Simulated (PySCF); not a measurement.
CH8N2OSi. Atoms are numbered in the order given.

```xyz
13

C      2.0500    -0.5758     1.1112
N      1.1737     0.1881     0.2477
Si    -0.5248    -0.0120     0.0519
N     -1.1385     1.5182    -0.4215
O     -1.0855    -1.0105    -1.1721
H      1.4528    -1.1021     1.8733
H      2.7639     0.0700     1.6548
H      2.6424    -1.3440     0.5760
H      1.6570     0.7404    -0.4553
H     -0.9651    -0.6270     1.3437
H     -2.0187     1.5974    -0.9180
H     -0.8819     2.3703     0.0624
H     -1.1652    -1.9417    -0.9376
```

Coordinates come from a B3LYP-D3(BJ)/def2-SVP optimisation. The structure was generated by enumeration; whether it is a known compound was not checked. The values are those of a single conformer.

Level of theory: PBE/def2-TZVP run with PySCF.

ESP charges are fitted to the potential on shells at 1.4 to 2.0 van der Waals radii. Atomic charges (e):

```tsv
atom	meta-Löwdin	Mulliken	ESP fit	IAO
C1	-0.24	-0.27	-0.30	-0.31
N2	-0.57	-0.36	-0.41	-0.67
Si3	1.07	0.48	0.62	1.25
N4	-0.73	-0.58	-0.97	-0.86
O5	-0.75	-0.48	-0.60	-0.80
H6	0.12	0.12	0.13	0.15
H7	0.11	0.12	0.10	0.14
H8	0.10	0.11	0.10	0.13
H9	0.23	0.20	0.31	0.26
H10	-0.16	-0.09	-0.13	-0.20
H11	0.24	0.23	0.41	0.28
H12	0.24	0.22	0.36	0.27
H13	0.34	0.30	0.39	0.36
```

Give the Mayer and Wiberg (Löwdin basis) orders of the bonds. (Estimate from the structure and the level; the computed values follow.)


| bond | Mayer | Wiberg |
|---|---|---|
| C1–N2 | 1.00 | 1.44 |
| N2–Si3 | 1.19 | 1.44 |
| Si3–N4 | 1.17 | 1.54 |
| Si3–O5 | 1.21 | 1.65 |
| C1–H6 | 0.96 | 0.91 |
| C1–H7 | 0.96 | 0.93 |
| C1–H8 | 0.96 | 0.93 |
| N2–H9 | 0.91 | 0.89 |
| Si3–H10 | 0.90 | 0.88 |
| N4–H11 | 0.92 | 0.95 |
| N4–H12 | 0.92 | 0.96 |
| O5–H13 | 0.89 | 1.03 |
